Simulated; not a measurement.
Zn(nPr)2 (C₆H₁₄Zn), relaxed as a singlet with RKS r2SCAN-D4/def2-SVP, starting from the GFN2-xTB geometry. Force threshold 0.02 eV/Å.

Another isomer (singlet) lies 0.32 eV lower at PBE0-D4/def2-TZVP; other spin states weren't run for this one.

Start:

```xyz
21

C     0.134    2.010   -0.493
C     0.987    2.239   -1.742
C     1.088    3.726   -2.083
C    -0.138   -2.008    0.492
C    -0.988   -2.240    1.743
C    -1.084   -3.728    2.083
Zn   -0.004    0.001    0.000
H     0.568    2.582    0.330
H    -0.856    2.437   -0.669
H     0.554    1.712   -2.596
H     1.996    1.846   -1.587
H     1.542    4.274   -1.260
H     1.695    3.877   -2.974
H     0.099    4.142   -2.266
H     0.852   -2.433    0.665
H    -0.575   -2.579   -0.331
H    -1.998   -1.850    1.591
H    -0.554   -1.712    2.597
H    -0.093   -4.140    2.264
H    -1.689   -3.881    2.975
H    -1.538   -4.277    1.261
```

Estimate the energy that the relaxation releases and the steps that it takes.

24.5 kJ/mol, in 5 steps; 19 s on 4 threads of Arm Neoverse V2 on a shared host. No frequencies were taken in this run, so the end may be a saddle point.

Does the start keep its bonding and symmetry?

By distances, no bond broke or formed. The bond that changes most is C4–Zn7, from 2.07 to 1.95 Å (atoms count from 1). Point group C2h at the start, C2h at the end, both within 0.05 Å.

Predict the relaxed structure.


```xyz
21

C     0.1361    1.8865   -0.4699
C     0.9805    2.1776   -1.7176
C     1.0710    3.6648   -2.0541
C    -0.1397   -1.8852    0.4688
C    -0.9804   -2.1780    1.7186
C    -1.0681   -3.6655    2.0545
Zn   -0.0025    0.0007   -0.0003
H     0.5520    2.4404    0.3953
H    -0.8839    2.2967   -0.6098
H     0.5673    1.6378   -2.5906
H     2.0038    1.7779   -1.5862
H     1.5205    4.2300   -1.2204
H     1.6815    3.8491   -2.9537
H     0.0689    4.0890   -2.2343
H     0.8809   -2.2949    0.6056
H    -0.5576   -2.4388   -0.3957
H    -2.0046   -1.7795    1.5900
H    -0.5657   -1.6381    2.5908
H    -0.0650   -4.0884    2.2320
H    -1.6761   -3.8511    2.9555
H    -1.5189   -4.2309    1.2216
```
Bond lengths: 4 × C–C 1.53 Å; 2 × C–Zn 1.95 Å; 14 × C–H 1.10 to 1.11 Å.
